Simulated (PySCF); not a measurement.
C$_{6}$H$_{4}$Cl, charge +1, singlet, geometry from GFN2-xTB (a state made from the parent by changing its charge); B3LYP/3-21G run with PySCF.

Here is a job for PySCF.
```python
from pyscf import gto, scf, dft

mol = gto.M(
    atom='''
Cl    2.215389   -0.591791   -0.073996
C     0.575682   -0.228499   -0.019852
C    -0.534148   -0.966436    0.008586
C    -1.848752   -0.837070    0.050644
C    -2.237082    0.518316    0.074059
C    -1.238082    1.475703    0.050907
C     0.088721    1.128675    0.006653
H    -2.576635   -1.633147    0.066690
H    -3.290467    0.752552    0.108849
H    -1.507475    2.524432    0.068056
H     0.874938    1.872482   -0.011648
''',
    basis='3-21g',
    charge=1,
    spin=0,
    verbose=4,
)

mf = dft.RKS(mol)
mf.xc = 'b3lyp'
mf.kernel()
```

Q: Predict the main parts of the log of this PySCF run.

A: 
```
PySCF version 2.14.0

[INPUT] verbose = 4
[INPUT] num. atoms = 11
[INPUT] num. electrons = 56
[INPUT] charge = 1
[INPUT] spin (= nelec alpha-beta = 2S) = 0
[INPUT] symmetry False subgroup None
[INPUT] Mole.unit = angstrom
[INPUT] Symbol           X                Y                Z      unit          X                Y                Z       unit  Magmom
[...]
nuclear repulsion = 305.945053974323
number of shells = 45
number of NR pGTOs = 129
number of NR cGTOs = 75
basis = 3-21g
ecp = {}

******** <class 'pyscf.dft.rks.RKS'> ********
method = RKS
initial guess = minao
damping factor = 0
level_shift factor = 0
DIIS = <class 'pyscf.scf.diis.CDIIS'>
diis_start_cycle = 1
diis_space = 8
diis_damp = 0
SCF conv_tol = 1e-09
SCF conv_tol_grad = None
SCF max_cycles = 50
direct_scf = True
direct_scf_tol = 1e-13
XC library pyscf.dft.libxc version 7.1.2
    S. Lehtola, C. Steigemann, M. J. T. Oliveira, and M. A. L. Marques,  SoftwareX 7, 1–5 (2018)
XC functionals = b3lyp
    P. J. Stephens, F. J. Devlin, C. F. Chabalowski, and M. J. Frisch,  J. Phys. Chem. 98, 11623 (1994)
radial grids:
    Treutler-Ahlrichs [JCP 102, 346 (1995); DOI:10.1063/1.469408] (M4) radial grids

becke partition: Becke, JCP 88, 2547 (1988); DOI:10.1063/1.454033
pruning grids: <function nwchem_prune>
grids dens level: 3
symmetrized grids: False
atomic radii adjust function: <function treutler_atomic_radii_adjust>
small_rho_cutoff = 0
Set gradient conv threshold to 3.16228e-05
Initial guess from minao.
tot grids = 142824
init E= -688.622917703435
[...]
cycle= 1 E= -687.270719626743  delta_E= 1.35  |g|= 0.467  |ddm|= 4.14
[...]
cycle= 2 E= -686.247232356374  delta_E= 1.02  |g|= 1.75  |ddm|= 3.06
[...]
cycle= 3 E= -687.317688624281  delta_E= -1.07  |g|= 0.286  |ddm|= 2.59
[...]
cycle= 4 E= -687.340353781819  delta_E= -0.0227  |g|= 0.0933  |ddm|= 0.47
[...]
cycle= 5 E= -687.34150437716  delta_E= -0.00115  |g|= 0.0642  |ddm|= 0.151
[...]
cycle= 6 E= -687.342673148937  delta_E= -0.00117  |g|= 0.0115  |ddm|= 0.0838
[...]
cycle= 7 E= -687.342710138547  delta_E= -3.7e-05  |g|= 0.00378  |ddm|= 0.0181
[...]
cycle= 8 E= -687.342713515211  delta_E= -3.38e-06  |g|= 0.00102  |ddm|= 0.00483
[...]
cycle= 9 E= -687.342713802539  delta_E= -2.87e-07  |g|= 0.00024  |ddm|= 0.00146
[...]
cycle= 10 E= -687.342713815719  delta_E= -1.32e-08  |g|= 0.000132  |ddm|= 0.000517
[...]
cycle= 11 E= -687.342713819312  delta_E= -3.59e-09  |g|= 6.65e-05  |ddm|= 0.000208
[...]
cycle= 12 E= -687.342713820673  delta_E= -1.36e-09  |g|= 4.98e-06  |ddm|= 9.16e-05
[...]
cycle= 13 E= -687.342713820683  delta_E= -9.55e-12  |g|= 3.21e-06  |ddm|= 1.3e-05
[...]
Extra cycle  E= -687.342713820678  delta_E= 4.32e-12  |g|= 4.66e-06  |ddm|= 9.46e-06
converged SCF energy = -687.342713820678
```
